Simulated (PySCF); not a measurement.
Job file and geometry (Å, from GFN2-xTB) of an NMR shielding run on `CC(=O)[C@@H]1C[C@@H]1[Se][SiH3]`, C₅H₁₀OSeSi, GIAO PBE0/pcSseg-1 NMR shielding, non-relativistic, gas phase (PySCF); density fitting, a coarse starting grid and PySCF grid level 2 are the driver's defaults:

```
$ OMP_NUM_THREADS=1 python probes_run.py task.json out

{"job": {"kind": "nmr", "xc": "PBE0", "basis": "pcSseg-1"}, "charge": 0, "multiplicity": 1}
C     -2.160329     1.045108     0.075899
C     -1.114115     0.081372     0.576805
O     -0.746012     0.047523     1.727555
C     -0.549747    -0.819024    -0.453838
C     -0.169174    -2.220430    -0.035094
C      0.903377    -1.242317    -0.331863
Se     2.031409    -0.597635     1.107285
Si     2.265306     1.533883     0.370056
H     -2.987959     0.491438    -0.363439
H     -1.732280     1.683253    -0.695130
H     -2.525949     1.657788     0.895673
H     -0.931075    -0.678377    -1.457776
H     -0.358993    -3.032101    -0.721847
H     -0.342598    -2.455325     1.006028
H      1.452119    -1.339153    -1.263004
H      3.403132     2.073092     1.098686
H      1.042330     2.298795     0.605509
H      2.511798     1.478428    -1.073127
```

Question: What does the program print?

Answer: 
```
coarse grid: 69544 points
cycle   1  E = -2961.6376127434  dE =  1.155e-01  |g| = 1.024e+00  |ddm| = 4.000e+00
cycle   2  E = -2961.2104811341  dE =  4.271e-01  |g| = 1.706e+00  |ddm| = 2.951e+00
cycle   3  E = -2961.7557873448  dE = -5.453e-01  |g| = 3.658e-01  |ddm| = 2.516e+00
cycle   4  E = -2961.7789389146  dE = -2.315e-02  |g| = 8.007e-02  |ddm| = 3.176e-01
cycle   5  E = -2961.7800605654  dE = -1.122e-03  |g| = 2.555e-02  |ddm| = 9.899e-02
cycle   6  E = -2961.7802254907  dE = -1.649e-04  |g| = 7.913e-03  |ddm| = 3.767e-02
cycle   7  E = -2961.7802406857  dE = -1.519e-05  |g| = 2.422e-03  |ddm| = 9.574e-03
cycle   8  E = -2961.7802419788  dE = -1.293e-06  |g| = 6.306e-04  |ddm| = 2.863e-03
final grid: 145968 points
cycle   9  E = -2961.7803044942  dE =  8.480e-08  |g| = 1.068e-03  |ddm| = 2.360e-03
cycle  10  E = -2961.7803039117  dE =  5.825e-07  |g| = 2.031e-03  |ddm| = 2.678e-03
cycle  11  E = -2961.7803047257  dE = -8.140e-07  |g| = 2.001e-04  |ddm| = 1.813e-03
cycle  12  E = -2961.7803047348  dE = -9.091e-09  |g| = 1.741e-05  |ddm| = 1.954e-04
cycle  13  E = -2961.7803047349  dE = -4.911e-11  |g| = 8.618e-06  |ddm| = 2.486e-05
converged SCF energy = -2961.7803047349

GIAO shielding tensors (ppm)
atom      isotropic    diamagn.    paramagn.     s11        s22        s33       span
  0 C      152.056     252.301    -100.245    129.989    133.128    193.052     63.063
  1 C      -19.691     248.111    -267.802    -98.843    -64.248    104.018    202.861
  2 O     -323.535     402.689    -726.224   -929.468   -400.620    359.483   1288.951
  3 C      161.506     254.821     -93.315    126.359    153.515    204.643     78.284
  4 C      164.101     255.270     -91.169    141.362    161.841    189.100     47.738
  5 C      158.192     249.909     -91.717    128.289    150.407    195.881     67.592
  6 Se    1970.618    2999.882   -1029.264   1627.759   1721.164   2562.930    935.171
  7 Si     409.238     879.852    -470.615    357.148    404.273    466.291    109.144
  8 H       29.232      29.069       0.163     25.696     28.549     33.450      7.754
  9 H       29.015      31.115      -2.100     25.987     28.899     32.158      6.171
 10 H       29.549      29.008       0.541     25.943     27.426     35.277      9.334
 11 H       29.671      34.424      -4.753     23.600     27.996     37.416     13.815
 12 H       30.370      31.326      -0.956     24.684     25.381     41.046     16.362
 13 H       30.843      32.090      -1.247     24.755     29.957     37.818     13.063
 14 H       29.118      31.793      -2.675     20.284     27.546     39.523     19.239
 15 H       27.286      28.557      -1.271     23.006     24.350     34.501     11.495
 16 H       27.637      30.145      -2.509     22.669     27.403     32.838     10.169
 17 H       27.230      29.688      -2.458     23.494     24.654     33.542     10.047
```

Relativistic effects, spin–orbit coupling among them, are left out; they matter for Se and for the light atoms bonded to it.

Size and cost of the density-fitted run: 217 basis functions, 88 s wall time on 1 thread of an Arm Neoverse N1, shared host; peak memory 1.1 GiB.
